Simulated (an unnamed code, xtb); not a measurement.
Stretching the N5–H6 bond in H6InN (SMILES N.[InH3]) (multiplicity 1 held, fragments rigid). Energies count from the point at 1.014 Å.
Geometry at that point (charge 0, multiplicity 1):
```xyz
8

In    -0.3196    -0.0495     0.2361
H      0.5399    -0.8025     1.5501
H     -0.7235     1.6402     0.3527
H     -1.2110    -1.0539    -0.8723
N      1.6192     0.2510    -1.1964
H      1.3560     0.6955    -2.0691
H      2.0478    -0.6421    -1.4135
H      2.3147     0.8332    -0.7427
```

R- and RO- levels are restricted; in cc, def2 and unpolarised 6-31G sets they are followed outwards from rest. U- levels take the lowest unrestricted solution at each point, which mixes spins at long bonds. Active spaces are followed from a long bond inwards. Levels need not reach the same state.

Frozen-core correlation. Filled d and f shells under p-block atoms count as core.

Programs: unnamed code (Gaussian orbitals); xtb for the GFN methods. Each number belongs to the level named beside it. In def2 rows elements past Kr take small-core potentials, without spin–orbit coupling. The GFN methods have no spin term and hold the electronic entropy of 300 K.

Energies in eV.

| R (Å) | GFN2-xTB | R-MP2/def2-SVP | U-CCSD/def2-SVP | R-CCSD(T)/def2-SVP | FIC-MRCISD on CASSCF(2,2)/def2-SVP | FIC-MRCISD+Q on CASSCF(2,2)/def2-SVP |
|---|---|---|---|---|---|---|
| 0.811 | 1.47 | 1.59 | 1.60 | 1.61 | 1.59 | 1.60 |
| 0.913 | 0.28 | 0.33 | 0.33 | 0.34 | 0.33 | 0.33 |
| 1.014 | 0.00 | 0.00 | 0.00 | 0.00 | 0.00 | 0.00 |
| 1.116 | 0.15 | 0.17 | 0.17 | 0.16 | 0.17 | 0.17 |
| 1.217 | 0.51 | 0.61 | 0.60 | 0.58 | 0.59 | 0.59 |
| 1.369 | [?] | 1.47 | 1.43 | 1.40 | 1.41 | 1.41 |
| 1.521 | 1.88 | 2.37 | 2.30 | 2.25 | 2.25 | 2.26 |
| 1.775 | [?] | 3.74 | 3.60 | 3.45 | 3.44 | 3.45 |
| 2.028 | 3.74 | 4.80 | 4.49 | 4.26 | 4.23 | 4.26 |
| 2.333 | 4.41 | 5.66 | 4.97 | 4.77 | 4.75 | 4.78 |
| 2.738 | [?] | 6.23 | 5.10 | 4.93 | 5.00 | 5.05 |
| 3.245 | 5.28 | 6.25 | 5.13 | 4.86 | 5.08 | 5.13 |

**Question.** Some entries are withheld; supply them.

**Answer.** 
- 2.738, GFN2-xTB: 4.94
- 1.369, GFN2-xTB: 1.19
- 1.775, GFN2-xTB: 2.94

Doubts at one or more of the structures used: a restricted determinant that unrestricted orbitals would lower (R-MP2/def2-SVP, R-CCSD(T)/def2-SVP); a spin-contaminated determinant (U-CCSD/def2-SVP); T1 above 0.05 (U-CCSD/def2-SVP); other coupled-cluster roots lie near (R-CCSD(T)/def2-SVP).

The unnamed code is a program for electronic structure.
